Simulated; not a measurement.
A set of 12 reactions (hydrogenolysis), with CCSD(T)/CBS values in kJ/mol:

```json
{"reaction": "`CBC(O)F` + H₂ → `CBCO` + H–F", "ΔE": "-82.1"}
{"reaction": "`CO[SiH](Cl)C#N` + H₂ → `N#C[SiH2]Cl` + CH₃OH", "ΔE": "95.7"}
{"reaction": "`CC(Cl)I` + H₂ → `ClCI` + CH₄", "ΔE": "-51.7"}
{"reaction": "`NBBF` + H₂ → `BN` + `BF`", "ΔE": "-49.1"}
{"reaction": "`C=C=C(S)O[SiH3]` + H₂ → `C=C=CS` + `O[SiH3]`", "ΔE": "-99.0"}
{"reaction": "`B[SiH](B)F` + H₂ → `B[SiH2]B` + H–F", "ΔE": "100.2"}
{"reaction": "`NB(Br)O[SiH3]` + H₂ → `NBO[SiH3]` + HBr", "ΔE": "62.9"}
{"reaction": "`CC1=C(F)[SiH2]1` + H₂ → `CC1=C[SiH2]1` + H–F", "ΔE": "-109.4"}
{"reaction": "`[Cl][SnH2][I]` + H₂ → `[SnH3][I]` + HCl", "ΔE": "73.6"}
{"reaction": "`CN([SiH2]O)[SiH2]O` + H₂ → `CN([SiH3])[SiH2]O` + H₂O", "ΔE": "83.4"}
{"reaction": "`CNBF` + H₂ → `BNC` + H–F", "ΔE": "107.6"}
{"reaction": "`[CH3][Sn]([F])([F])[I]` + H₂ → `[F][SnH]([F])[I]` + CH₄", "ΔE": "-14.2"}
```

Calculated with an electronic-structure code (gas phase, PBE0-D4/def2-TZVP geometries, no zero-point term in ΔE). CCSD(T)/CBS adds triple-zeta CCSD(T) − MP2 to the extrapolated MP2 energy (def2 sets, frozen cores). This one scheme is used for every species. Functionals use def2-TZVPP. B3LYP here is the variant with VWN-RPA as its local correlation; programs differ in this. Elements past krypton have def2 core potentials. For Br, I, Sn outer-core shells are correlated without core-valence functions, which leaves a few kJ/mol of doubt a bond. Scalar relativity is left out up to krypton. Each species was taken in one conformer, which may not be the lowest.

Problem. Give the mean, mean absolute and largest difference (level minus CCSD(T)/CBS, kJ/mol) for: r2SCAN-D4, B3LYP-D4, ωB97X-V, ωB97M-V, B2PLYP, PBE, r2SCAN, SCS-MP2/def2-TZVPP, CCSD(T)/def2-TZVPP, HF/def2-QZVPP, SCS-MP2/def2-QZVPP, HF/CBS(def2), MP2/CBS(def2), CCSD/CBS(def2). (Estimate.)

Solution. The calculation gave: 
```csv
level,mean,mean absolute,largest
r2SCAN-D4,6.2,7.6,20.9
B3LYP-D4,3.0,6.5,17.1
ωB97X-V,1.6,6.2,16.2
ωB97M-V,1.6,5.4,12.9
B2PLYP,-1.3,6.5,10.2
PBE,-1.0,8.9,23.8
r2SCAN,5.1,7.0,20.7
SCS-MP2/def2-TZVPP,-0.1,3.2,-8.4
CCSD(T)/def2-TZVPP,-1.3,3.3,-11.6
HF/def2-QZVPP,-12.0,15.4,-29.5
SCS-MP2/def2-QZVPP,0.5,2.0,-7.1
HF/CBS(def2),-12.0,15.3,-29.5
MP2/CBS(def2),3.8,5.9,10.3
CCSD/CBS(def2),-3.7,3.7,-7.1
```

The largest T1 diagnostic in the set is 0.015, for `B[SiH2]B` (customary mark 0.02).

CCSD(T)/CBS is a level of theory with its own doubt, and the functionals carry their triple-zeta basis error, so these figures describe this set and don't rank the functionals.

Wall times of runs on species here (2 to 15 atoms): PBE0-D4/def2-TZVPP single point (33 runs), 0.05 to 19 s each on 2 to 4 threads, plus one NVIDIA H100 GPU for 2 of the runs; B97M-V/def2-TZVPP single point (28 runs), 0.15 to 49 s each on 2 to 4 threads; MP2/def2-QZVPP single point (22 runs), 4.3 s to 1.7 min each on 2 to 4 threads, plus one NVIDIA H100 GPU for 2 of the runs; PBE0-D4/def2-TZVP vibrational analysis (28 runs), 0.15 s to 7 min each on 2 to 4 threads. They ran on various AMD EPYC, Arm Neoverse and Intel Xeon processors (where recorded). Some hosts and some GPUs were shared with other jobs. The program was a development build.
